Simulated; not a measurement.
CH9GeNSi can be A, `[CH3][GeH]([NH2])[SiH3]`, or B, `[CH3][GeH2][SiH2]N`.

Gas-phase electronic energies from the program, PBE0-D4/def2-TZVP geometries. CCSD(T)/CBS adds triple-zeta CCSD(T) − MP2 to the extrapolated MP2 energy (def2 sets, frozen cores). DFT in def2-TZVPP. B3LYP here is the variant with VWN-RPA as its local correlation; programs differ in this. For Ge outer-core shells are correlated without core-valence functions, which leaves a few kJ/mol of doubt a bond. Scalar relativity is left out up to krypton. One conformer a species, not always the lowest.

**Question.** Which is lower in electronic energy at CCSD(T)/CBS, and by how much? (Estimate.)

**Answer.** The calculation gave: B, by 8.6 kcal/mol.

**Question.** Give E(B) − E(A) in kcal/mol with CCSD(T)/def2-SVP, B2PLYP, LDA (SPW92), B3LYP-D4, HF/def2-TZVPP, BLYP-D4, B3LYP. (An estimate is asked.)

**Answer.** The program gave: CCSD(T)/def2-SVP -6.5, B2PLYP -8.6, LDA (SPW92) -9.4, B3LYP-D4 -8.8, HF/def2-TZVPP -9.1, BLYP-D4 -8.2, B3LYP -9.0. None reverses the order clearly.

**Question.** Does the order hold for the free energy at 298.15 K (harmonic terms from PBE0-D4)? (An estimate is asked.)

**Answer.** The calculation gave: Yes: G(B) − G(A) = -8.8 kcal/mol, for one conformer each. Modes under 60 cm⁻¹, often nearly free rotors, make the harmonic entropy too high.

Largest T1 diagnostic: 0.011.

In def2-TZVPP, CCSD(T) changes the Hartree–Fock value by +1.5 kcal/mol (the triples alone add +0.3 kcal/mol) and MP2 changes it by +1.2 kcal/mol. Leaving LDA and LC-ωPBE aside and taking each functional with its dispersion term where it has one, the values, not all of them listed here, spread over 1.6 kcal/mol, from CAM-B3LYP-D4 to revPBE-D4. LDA lies −1.1 kcal/mol from PBE without D4.

Wall-clock times of runs on species here (13 atoms): BLYP-D4/def2-TZVPP single point (2 runs), 2.3 to 3.4 s each; LC-wPBE/def2-TZVPP single point (2 runs), 3.5 to 3.6 s each; PBE0-D4/def2-TZVPP single point (2 runs), 3.8 to 6.5 s each; B3LYP-D4/def2-TZVPP single point (2 runs), 6.5 to 8.5 s each; PBE0-D4/def2-TZVP relaxation (2 runs), 36 to 37 s each; CCSD(T)/def2-TZVPP single point (2 runs), 3 to 5.5 min each. They ran on 4 threads of Arm Neoverse V1 or Intel Xeon Platinum 8259CL. The hosts were shared, so the times are rough. The program was a development build.
